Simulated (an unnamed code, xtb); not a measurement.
System: C4H5, net charge 0, doublet state. It need not be the lowest isomer of its formula. SMILES: [CH2]C1=CC1
Structure (B3LYP-D3(BJ)/def2-TZVP (unnamed code) minimum search):
```xyz
9

C      1.5995     0.1515    -0.1537
C      0.2550     0.0828     0.0121
C     -0.9022     0.5682     0.4947
C     -0.9983    -0.6972    -0.2803
H      2.1338    -0.6062    -0.7095
H      2.1689     0.9695     0.2686
H     -1.4378     1.3190     1.0464
H     -1.1757    -1.6355     0.2450
H     -1.4136    -0.6788    -1.2877
```
Charge 0, spin multiplicity 2.

Harmonic wavenumbers from GFN2-xTB (xtb, at its own minimum), cm⁻¹: 298, 339, 352, 539, 764, 798, 896, 943, 980, 1000, 1038, 1156, 1223, 1417, 1452, 1740, 2970, 2996, 3098, 3125, 3247.

Task: Give the harmonic wavenumbers at B3LYP-D3(BJ)/def2-TZVP (unnamed code, finite differences of forces, unscaled).

Result: 312, 351, 439, 559, 727, 804, 899, 984, 1034, 1036, 1075, 1119, 1194, 1461, 1496, 1605, 3038, 3097, 3144, 3236, 3272 cm⁻¹. Zero-point energy 44.1 kcal/mol.

Task: From these and the geometry, give the ideal-gas thermochemistry at 298.15 K and 1 atm (rigid rotor, harmonic oscillator).

Result: Point group Cs, rotational symmetry number 1. Rotational constants 22.42, 7.109, 5.598 GHz. S(trans) 37.83, S(rot) 23.40, S(vib) 4.95, S(elec, spin only) 1.38, S 67.6 cal/(mol K). H(298) - H(0) 3.40 kcal/mol; G - E(el) 27.4 kcal/mol.
